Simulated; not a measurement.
FH$_{3}$OSiTe, SMILES `O[SiH](F)[TeH]`. Total charge 0; spin multiplicity 1. Te takes the def2 core potential.

```xyz
7

O    -0.256    0.614   -1.619
Si    0.444    0.173   -0.217
F     0.499    1.376    0.828
Te   -0.889   -1.645    0.839
H    -1.200    0.786   -1.619
H     1.834   -0.181   -0.554
H    -0.432   -1.122    2.342
```

(1) List the harmonic frequencies (cm⁻¹, unscaled) at PBE0-D4/def2-TZVP. (An estimate is asked.)

(2) Is this a minimum?

(3) Give the ideal-gas thermochemistry at 298.15 K and 1 bar (rigid rotor, harmonic oscillator; point group C1, symmetry number 1).

## Answers

(1) The calculation gave: 107, 162, 192, 310, 342, 392, 542, 766, 824, 840, 895, 969, 2161, 2283, 3908.

(2) Yes, all 15 modes are real.

(3) Zero-point energy 87.9 kJ/mol; H(298) − E = 107.1 kJ/mol; entropy 345.2 J/(mol·K), of which translation 174.5, rotation 116.1, vibration 54.6; G(298) − E = 4.1 kJ/mol.

Wall-clock times of runs on this molecule (7 atoms): PBE0-D4/def2-TZVP relaxation, 43 s; PBE0-D4/def2-TZVP vibrational analysis, 1.7 min. They ran on 2 threads of Arm Neoverse V2. The hosts were shared with other jobs. The program was a development build.
